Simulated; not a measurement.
FeCl naphthalocyanine (C48H24ClFeN8), relaxed as a quartet with UKS PBE-D4/def2-SVP, starting from the PBE-D4/def2-SVP geometry of the neutral sextet. Force threshold 0.03 eV/Å.

Single mean-field runs in def2-SVP are fitted with def2-universal-jkfit.

Start:

Cartesian coordinates in Å:
```
C -4.715 5.394 5.533
C -3.719 6.369 5.249
C -2.711 6.093 4.338
C -2.645 4.834 3.669
C -1.609 4.540 2.737
C -1.599 3.298 2.126
C -2.600 2.318 2.412
C -3.622 2.569 3.312
C -3.664 3.838 3.960
C -4.686 4.160 4.901
C -2.267 1.145 1.604
N -2.975 0.022 1.620
C -2.619 -1.089 0.984
N -1.465 -1.311 0.259
C -1.459 -2.617 -0.191
N -0.505 -3.231 -0.882
C 0.604 -2.637 -1.306
N 0.926 -1.299 -1.212
C 2.178 -1.096 -1.756
N 2.843 0.049 -1.842
C 2.428 1.192 -1.306
N 1.300 1.400 -0.535
C 1.268 2.720 -0.132
N 0.373 3.302 0.660
C -0.694 2.686 1.154
N -1.129 1.408 0.870
C 2.429 3.420 -0.680
C 2.867 4.729 -0.565
C 4.079 5.103 -1.215
C 4.584 6.435 -1.141
C 5.766 6.790 -1.774
C 6.500 5.824 -2.515
C 6.040 4.519 -2.611
C 4.830 4.115 -1.974
C 4.351 2.776 -2.065
C 3.167 2.449 -1.425
C 2.705 -2.372 -2.238
C 3.898 -2.717 -2.852
C 4.118 -4.080 -3.200
C 5.325 -4.503 -3.831
C 5.534 -5.833 -4.162
C 4.538 -6.807 -3.879
C 3.350 -6.435 -3.267
C 3.099 -5.077 -2.910
C 1.884 -4.686 -2.276
C 1.704 -3.352 -1.952
C -2.683 -3.284 0.254
C -3.151 -4.577 0.090
C -4.400 -4.931 0.678
C -4.942 -6.245 0.545
C -6.157 -6.581 1.122
C -6.891 -5.615 1.863
C -6.397 -4.328 2.015
C -5.151 -3.943 1.436
C -4.634 -2.623 1.589
C -3.420 -2.313 1.000
H -5.512 5.624 6.257
H -3.752 7.345 5.756
H -1.939 6.846 4.116
H -0.832 5.285 2.509
H -4.385 1.805 3.524
H -5.455 3.403 5.120
H 2.292 5.465 0.016
H 4.014 7.182 -0.567
H 6.140 7.823 -1.705
H 7.437 6.117 -3.014
H 6.607 3.769 -3.185
H 4.912 2.017 -2.631
H 4.660 -1.953 -3.067
H 6.095 -3.747 -4.051
H 6.473 -6.139 -4.648
H 4.713 -7.860 -4.146
H 2.577 -7.187 -3.046
H 1.105 -5.429 -2.049
H -2.570 -5.317 -0.482
H -4.372 -6.991 -0.030
H -6.558 -7.600 1.009
H -7.854 -5.893 2.318
H -6.963 -3.577 2.588
H -5.188 -1.868 2.166
Fe -0.367 0.195 -0.616
Cl -1.457 0.771 -2.432
```

| step | energy (eV) | largest force component (eV/Å) | SCF passes |
| --- | --- | --- | --- |
| 1 | -108869.1157 | 2.109 | 68 |
| 2 | -108869.4292 | 0.857 | 34 |
| 3 | -108869.5020 | 0.241 | 28 |
| 4 | -108869.5106 | 0.060 | 26 |
| 5 | -108869.5129 | 0.030 | 26 |
| 6 | -108869.5146 | 0.038 | 25 |
| 7 | -108869.5173 | 0.057 | 26 |
| 8 | -108869.5195 | 0.065 | 25 |
| 9 | -108869.5209 | 0.043 | 24 |
| 10 | -108869.5220 | 0.033 | 25 |
| 11 | -108869.5227 | 0.018 | 25 |
| 12 | -108869.5238 | 0.041 | 25 |
| 13 | -108869.5252 | 0.054 | 26 |
| 14 | -108869.5266 | 0.043 | 25 |
| 15 | -108869.5275 | 0.026 | 24 |
| 16 | -108869.5278 | 0.024 | 26 |

Force components are those of the run's own axes.

End:

```xyz
82

C    -5.108    5.618    4.926
C    -4.112    6.593    4.641
C    -3.014    6.264    3.862
C    -2.854    4.949    3.330
C    -1.729    4.604    2.529
C    -1.638    3.309    2.042
C    -2.635    2.332    2.328
C    -3.742    2.631    3.106
C    -3.872    3.951    3.622
C    -4.988    4.330    4.428
C    -2.209    1.108    1.663
N    -2.911   -0.013    1.723
C    -2.512   -1.129    1.134
N    -1.370   -1.331    0.379
C    -1.358   -2.651   -0.038
N    -0.447   -3.261   -0.780
C     0.634   -2.640   -1.225
N     0.996   -1.319   -1.031
C     2.202   -1.104   -1.676
N     2.900    0.019   -1.741
C     2.505    1.134   -1.148
N     1.355    1.339   -0.404
C     1.350    2.655    0.025
N     0.436    3.267    0.762
C    -0.641    2.644    1.213
N    -1.010    1.326    1.007
C     2.547    3.332   -0.455
C     3.007    4.631   -0.299
C     4.244    4.990   -0.906
C     4.776    6.309   -0.789
C     5.980    6.652   -1.384
C     6.714    5.686   -2.128
C     6.230    4.394   -2.264
C     4.994    4.002   -1.667
C     4.490    2.677   -1.804
C     3.281    2.365   -1.201
C     2.646   -2.338   -2.310
C     3.771   -2.646   -3.059
C     3.916   -3.975   -3.549
C     5.047   -4.362   -4.330
C     5.180   -5.657   -4.804
C     4.186   -6.633   -4.517
C     3.073   -6.296   -3.763
C     2.897   -4.973   -3.257
C     1.757   -4.619   -2.482
C     1.649   -3.315   -2.024
C    -2.537   -3.338    0.471
C    -2.981   -4.645    0.343
C    -4.203   -5.011    0.975
C    -4.721   -6.338    0.882
C    -5.912   -6.688    1.499
C    -6.645   -5.722    2.243
C    -6.174   -4.423    2.357
C    -4.953   -4.023    1.736
C    -4.463   -2.691    1.847
C    -3.272   -2.370    1.216
H    -5.977    5.891    5.544
H    -4.219    7.614    5.040
H    -2.243    7.018    3.638
H    -0.951    5.347    2.299
H    -4.504    1.866    3.319
H    -5.757    3.574    4.647
H     2.429    5.367    0.280
H     4.206    7.055   -0.214
H     6.374    7.675   -1.283
H     7.668    5.970   -2.597
H     6.795    3.645   -2.840
H     5.046    1.920   -2.376
H     4.532   -1.881   -3.272
H     5.815   -3.605   -4.550
H     6.059   -5.936   -5.405
H     4.301   -7.658   -4.901
H     2.300   -7.048   -3.542
H     0.979   -5.362   -2.252
H    -2.403   -5.381   -0.235
H    -4.153   -7.084    0.305
H    -6.296   -7.716    1.415
H    -7.590   -6.010    2.728
H    -6.741   -3.673    2.931
H    -5.019   -1.933    2.420
Fe   -0.149    0.079   -0.250
Cl   -1.255    0.665   -2.099
```

By distances, no bond broke or formed. The bond that changes most is N26–Fe81, from 2.06 to 1.97 Å (atoms count from 1).

The force fell under the threshold at step 5, but the optimiser went on and released 0.015 eV more. No frequencies were taken in this run, so the end may be a saddle point.

Hardware: 11 threads of AMD EPYC 7R13 on a shared host and a whole NVIDIA H100 80GB HBM3. Wall time 92 s, peak host memory 1.5 GiB.
